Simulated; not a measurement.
Results of a calculation; reference values are marked as such.
Species: Np54+. Configuration: [Kr] 4d3.

Code: a radial shooting solver on a logarithmic mesh with Libxc functionals. Model: Dirac Kohn-Sham, exchange-only PBE, spin-unpolarised, spherical densities, finite nucleus; open shells fill j = l - 1/2 first; Fermi nuclear charge, rms radius 5.7436 fm.

Energy parts (eV):
| part | energy |
|---|---|
| total | -725392.74 |
| kinetic | 905739.30 |
| electron-nucleus | -1760168.81 |
| Hartree | 139017.82 |
| exchange | -9981.05 |

Orbitals (lengths in bohr, moments of r in powers of bohr; r(max) is where P^2 peaks):
| orbital | occ. | eigenvalue (eV) | r(max) | small-component weight |
|---|---|---|---|---|
| 1s1/2 | 2 | -121642.9 | 0.007973 | 1.30e-01 |
| 2s1/2 | 2 | -25169.78 | 0.04777 | 3.09e-02 |
| 2p1/2 | 2 | -24410.02 | 0.03397 | 3.10e-02 |
| 2p3/2 | 4 | -20367.15 | 0.04302 | 2.61e-02 |
| 3s1/2 | 2 | -8445.679 | 0.1342 | 1.09e-02 |
| 3p1/2 | 2 | -8104.525 | 0.1240 | 1.08e-02 |
| 3p3/2 | 4 | -7143.661 | 0.1415 | 9.43e-03 |
| 3d3/2 | 4 | -6611.454 | 0.1086 | 9.27e-03 |
| 3d5/2 | 6 | -6415.783 | 0.1132 | 8.92e-03 |
| 4s1/2 | 2 | -3925.019 | 0.2855 | 4.76e-03 |
| 4p1/2 | 2 | -3772.200 | 0.2797 | 4.68e-03 |
| 4p3/2 | 4 | -3455.712 | 0.3076 | 4.23e-03 |
| 4d3/2 | 3 | -3221.706 | 0.2901 | 4.06e-03 |
| 4d5/2 | 0 | -3157.094 | 0.2975 | 3.95e-03 |
| 5s1/2 | 0 | -2255.250 | 0.5111 | 2.57e-03 |
| 5p1/2 | 0 | -2181.061 | 0.5111 | 2.53e-03 |
| 5p3/2 | 0 | -2042.565 | 0.5493 | 2.34e-03 |

The highest occupied level is 4d3/2 at -3221.7 eV. The density falls to 0.001 e/bohr^3 at r = 0.82 bohr. For comparison, the ionisation energy in NIST's Atomic Spectra Database is 3255 eV (theoretical). In exact Kohn-Sham theory the highest level is minus the ionisation energy; the functional's error, spin-orbit coupling or QED terms that a run lacks, the filling of open shells and the uncertainty of a tabulated value can all part the two.

Beside tabulated values, note that spin-unpolarised runs miss the spin-polarisation part of the exchange energy of open shells.

Time and hardware: the calculation behind this took 0.09 s of wall time on one thread (processor not recorded).
